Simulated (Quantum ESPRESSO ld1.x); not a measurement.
The fermium ion Fm1.25+, configuration [Hg] 5f12 6p5.75 7s1 (fractional occupations, a model configuration). Calculated with ld1.x of Quantum ESPRESSO 7.5: Dirac Kohn-Sham, LDA (Slater exchange, VWN5 correlation), spin-unpolarised, spherical densities, point nucleus; open shells are shared between the two j in proportion to 2j + 1.

Unscreened Slater integrals over Kohn-Sham orbitals (cm^-1). Large and small components are both included.

| integral | value |
|---|---|
| F0(7s1/2,7s1/2) | 59161 |
| F0(7s1/2,5f7/2) | 74635 |
| G3(7s1/2,5f7/2) | 4490.5 |
| F0(7s1/2,5f5/2) | 74880 |
| G3(7s1/2,5f5/2) | 4124.4 |
| F0(7s1/2,6p3/2) | 71712 |
| G1(7s1/2,6p3/2) | 9971.6 |
| F0(7s1/2,6p1/2) | 73278 |
| G1(7s1/2,6p1/2) | 4845.2 |
| F0(5f7/2,5f7/2) | 177680 |
| F2(5f7/2,5f7/2) | 86537 |
| F4(5f7/2,5f7/2) | 56079 |
| F6(5f7/2,5f7/2) | 41041 |
| F0(5f7/2,5f5/2) | 180900 |
| F2(5f7/2,5f5/2) | 88280 |
| F4(5f7/2,5f5/2) | 57274 |
| G2(5f7/2,5f5/2) | 88126 |
| G4(5f7/2,5f5/2) | 57195 |
| G6(5f7/2,5f5/2) | 41888 |
| F0(5f7/2,6p3/2) | 134910 |
| F2(5f7/2,6p3/2) | 56778 |
| G2(5f7/2,6p3/2) | 36016 |
| G4(5f7/2,6p3/2) | 26472 |
| F0(5f7/2,6p1/2) | 153710 |
| G4(5f7/2,6p1/2) | 37915 |
| F0(5f5/2,5f5/2) | 184270 |
| F2(5f5/2,5f5/2) | 90201 |
| F4(5f5/2,5f5/2) | 58612 |
| F0(5f5/2,6p3/2) | 136230 |
| F2(5f5/2,6p3/2) | 56176 |
| G2(5f5/2,6p3/2) | 34186 |
| G4(5f5/2,6p3/2) | 25353 |
| F0(5f5/2,6p1/2) | 155650 |
| G2(5f5/2,6p1/2) | 51282 |
| F0(6p3/2,6p3/2) | 117760 |
| F2(6p3/2,6p3/2) | 64015 |
| F0(6p3/2,6p1/2) | 127550 |
| G2(6p3/2,6p1/2) | 63059 |
| F0(6p1/2,6p1/2) | 141470 |

The calculation behind this needed 2 s of wall time on one thread (processor not recorded).
